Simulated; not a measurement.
Ti V, 18 electrons, occupied as [Ar]. Calculated with a radial shooting solver on a logarithmic mesh with Libxc functionals: non-relativistic Kohn-Sham, BLYP, spin-polarised, spherical densities, point nucleus.

Unscreened Slater integrals over Kohn-Sham orbitals (cm^-1). They are taken over the spin-up orbitals. Empty in this configuration: 3d.

F0(3p,3p): 192350
F2(3p,3p): 97234
F0(3p,3s): 196620
G1(3p,3s): 131110
F0(3p,2p): 260220
F2(3p,2p): 51920
G0(3p,2p): 20586
G2(3p,2p): 21387
F0(3p,2s): 255320
G1(3p,2s): 15818
F0(3p,3d): 182190
F2(3p,3d): 88697
G1(3p,3d): 109680
G3(3p,3d): 67390
F0(3s,3s): 201300
F0(3s,2p): 267000
G1(3s,2p): 22277
F0(3s,2s): 263170
G0(3s,2s): 17808
F0(3s,3d): 186150
G2(3s,3d): 84430
F0(2p,2p): 689930
F2(2p,2p): 323770
F0(2p,2s): 639250
G1(2p,2s): 371770
F0(2p,3d): 236270
F2(2p,3d): 45107
G1(2p,3d): 32681
G3(2p,3d): 18523
F0(2s,2s): 606190
F0(2s,3d): 235350
G2(2s,3d): 29470
F0(3d,3d): 174150
F2(3d,3d): 83891
F4(3d,3d): 52897

The run behind this needed 0.1 s of wall time on one thread (processor not recorded).
